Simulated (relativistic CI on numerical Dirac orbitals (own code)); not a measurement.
## Hyperfine structure of Pa89+, mass number 231

Calculated at this level of theory: Dirac-Coulomb-Breit CI, KLI orbitals optimised for each configuration, a model potential for QED, unscaled Slater integrals (own radial code, finite nucleus).

Configuration list: 1s2, 1s 2s, 1s 2p, 1s 3s, 1s 3p, 1s 3d, 1s 4s, 1s 4p, 1s 4d, 1s 4f, 1s 5s, 1s 5p, 1s 5d, 1s 5f, 1s 5g, 1s 6s, 1s 6p, 1s 6d, 2s2. Levels of other configurations are missing.

Nuclear spin I = 3/2, μ = 1.99 μN, Q = -1.72 b (tables of Stone and Pyykkö). The electronic factors are computed for point nuclear moments, without core polarisation or the Bohr-Weisskopf and QED corrections.

| Level | E (Ry) | A (GHz) | B (GHz) |
| --- | --- | --- | --- |
| 1s 2s 3S_1 | 6882.10 | 329900 | 0.336 |
| 1s 2p 3P°_1 | 6892.80 | 298700 | 32.5 |
| 1s 2p 3P°_2 | 7197.51 | 142800 | -6390 |
| 1s 2p 1P°_1 | 7202.17 | -138100 | -3210 |
| 1s 3s 3S_1 | 8253.97 | 296500 | 0.326 |
| 1s 3p 3P°_1 | 8256.68 | 287600 | 10.8 |
| 1s 3p 3P°_2 | 8347.58 | 141800 | -2100 |
| 1s 3d 3D_2 | 8348.20 | 141600 | -423 |

Levels with J = 0, under 50 % of one LS term, or S terms without an open s electron are left out. Small factors come from cancelling terms and can be off by tens of per cent or more.

At this charge energies of transitions that change n are usually good to better than 1 %, and those within a shell (Δn = 0) to a few per cent.

Question: Give the hyperfine levels of 1s 2s 3S_1 relative to its centre of gravity.

Answer: With K = F(F + 1) − I(I + 1) − J(J + 1), E = AK/2 + B[¾K(K + 1) − I(I + 1)J(J + 1)]/[2I(2I − 1)J(2J − 1)]: F = 1/2: -824900, F = 3/2: -329900, F = 5/2: 494900 GHz.

LS names give the leading component of a level, which can be under half, so a name can repeat, a term be missing and a line seem to break the LS rules.

A run of the calculation behind this took 2.2 s (wall time) on one thread (processor not recorded).
